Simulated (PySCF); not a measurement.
**Correlation energy of Sg⁸⁸⁺ (seaborgium, charge +88)**

[Ar], closed-shell 1S. Computed with PySCF 2.14 in an even-tempered Gaussian basis (16 s from 36 bohr⁻², ratio 2.5; 13 p from 46 bohr⁻², ratio 2.5; 4 d from 180 bohr⁻², ratio 2.7; 4 f from 270 bohr⁻², ratio 2.7), with the spin-free X2C one-electron Hamiltonian (Gaussian nucleus). Frozen: 1s2; 16 electrons correlated; the 18 highest virtual orbitals of each spin left out.

```tsv
level	correlation energy (mhartree)
CCSD	-806.88
(T)	-0.33
CCSD(T)	-807.21
```

Diagnostics: T1 = 6.8e-05, D1 = 0.0002, largest double amplitude 0.008.

Cost of the coupled-cluster step: of the order of 12 core-seconds, for 16 correlated electrons.

At this charge the one-electron X2C treatment keeps the bare 1/r₁₂, with no two-electron picture change or Breit term. The effect here is smaller than on the frozen 1s shell; and a scalar Hamiltonian misses the large spin-orbit splitting of the p shells, which matters for ns² → np² pairs.
